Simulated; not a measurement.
Values are calculated unless marked as measured or tabulated.
Species: Rh4+. Configuration: [Ar] 3d10 4s1 4p6 4d5 4f1 (not the ground configuration).

Level of theory: Dirac Kohn-Sham, XLYP, spin-unpolarised, spherical densities, finite nucleus; open shells are shared between the two j in proportion to 2j + 1; Fermi nuclear charge, rms radius 4.4945 fm (a radial shooting solver on a logarithmic mesh with Libxc functionals).

Energy parts (eV):
total: -130008.001
kinetic: 135541.794
electron-nucleus: -312152.817
Hartree: 50345.767
exchange-correlation: -3742.746

Orbitals (lengths in bohr, moments of r in powers of bohr; <r^-3> diverges for s and p1/2; r(90%) holds 90 % of the orbital's charge):
| orbital | occ. | eigenvalue (eV) | <r^-3> | r(90%) | <1/r> |
|---|---|---|---|---|---|
| 1s1/2 | 2 | -23099.30 | - | 0.0585 | 47.06 |
| 2s1/2 | 2 | -3405.028 | - | 0.219 | 10.79 |
| 2p1/2 | 2 | -3157.984 | - | 0.197 | 10.77 |
| 2p3/2 | 4 | -3013.238 | 3023 | 0.203 | 10.18 |
| 3s1/2 | 2 | -661.8107 | - | 0.576 | 3.746 |
| 3p1/2 | 2 | -565.1184 | - | 0.578 | 3.650 |
| 3p3/2 | 4 | -540.1712 | 529.0 | 0.593 | 3.506 |
| 3d3/2 | 4 | -368.9450 | 79.92 | 0.584 | 3.335 |
| 3d5/2 | 6 | -364.0171 | 75.63 | 0.589 | 3.298 |
| 4s1/2 | 1 | -142.9633 | - | 1.38 | 1.447 |
| 4p1/2 | 2 | -112.6384 | - | 1.49 | 1.339 |
| 4p3/2 | 4 | -108.3413 | 91.44 | 1.53 | 1.297 |
| 4d3/2 | 2 | -61.1712 | 9.760 | 1.91 | 1.052 |
| 4d5/2 | 3 | -60.5806 | 9.206 | 1.92 | 1.042 |
| 4f5/2 | 0.428571 | -21.2756 | 0.3019 | 4.04 | 0.4919 |
| 4f7/2 | 0.571429 | -21.2639 | 0.2996 | 4.05 | 0.4912 |

The highest occupied level is 4f7/2 at -21.264 eV. Summed over all electrons, <r^2> = 28.52 bohr^2, which gives a Langevin (diamagnetic) susceptibility term of -22.6 x 10^-6 cm^3/mol. The density falls to 0.001 e/bohr^3 at r = 3.71 bohr.

Run time: the run behind this took 0.24 s of wall time on one thread (processor not recorded).
